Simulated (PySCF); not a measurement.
## J couplings in Ga(NH3)Me3

Geometry (Å), atoms numbered from 1 in this order:
```xyz
17

Ga    0.0032    0.0013   -0.3265
N    -0.0029   -0.0228    1.8521
H    -0.9527    0.0608    2.2137
H     0.5421    0.7510    2.2317
H     0.3924   -0.8883    2.2186
C     1.9764    0.0207   -0.6153
H     2.2056   -0.0359   -1.6925
H     2.4789   -0.8395   -0.1413
H     2.4504    0.9418   -0.2370
C    -0.9949    1.7046   -0.6057
H    -1.0267    1.9578   -1.6785
H    -0.5213    2.5589   -0.0932
H    -2.0419    1.6408   -0.2649
C    -0.9803   -1.7044   -0.6413
H    -1.9699   -1.7082   -0.1537
H    -0.4248   -2.5885   -0.2868
H    -1.1621   -1.8507   -1.7190
```

Indirect spin–spin couplings were computed at PBE/pcJ-1 (pcSseg-1 on Ga) (spin–dipole term only in couplings to heteroatoms) (PySCF 2.14) on a PBE0-D3(BJ)/def2-SVP structure, for the isolated molecule, without vibrational or relativistic corrections. Couplings are averaged over pairs made equivalent by symmetry, fast rotation or ring inversion, so a value needn't be that of the named pair in this geometry, while other rotamers aren't included; one pair stands for each set, and the list holds those of at least 1.5 Hz over up to four bonds.

Isotopes: ¹³C, ¹H, ¹⁵N.

| pair | bonds | J (Hz) |
| --- | --- | --- |
| N2, H3 | 1 | -62.6 |
| C6, H7 | 1 | 115.6 |
| N2, C6 | 2 | -2.3 |
| H3, H4 | 2 | -8.8 |
| C6, C10 | 2 | ? |
| H7, H8 | 2 | ? |

Q: Estimate the withheld couplings, with signs.

A: 
- ²J(C6,C10) = 7.3 Hz
- ²J(H7,H8) = -11.8 Hz (mean over equivalent pairs that range from -12.8 to -10.1 Hz in this conformer)

Relativistic effects of the heavier atoms present are left out.

The PBE/pcJ-1 Ga:pcSseg-1 indirect spin-spin coupling run behind this (17 atoms in its input) took 45 s of wall time on one thread of Arm Neoverse V1, with a peak memory of 1.1 GiB. The host was shared with other jobs.
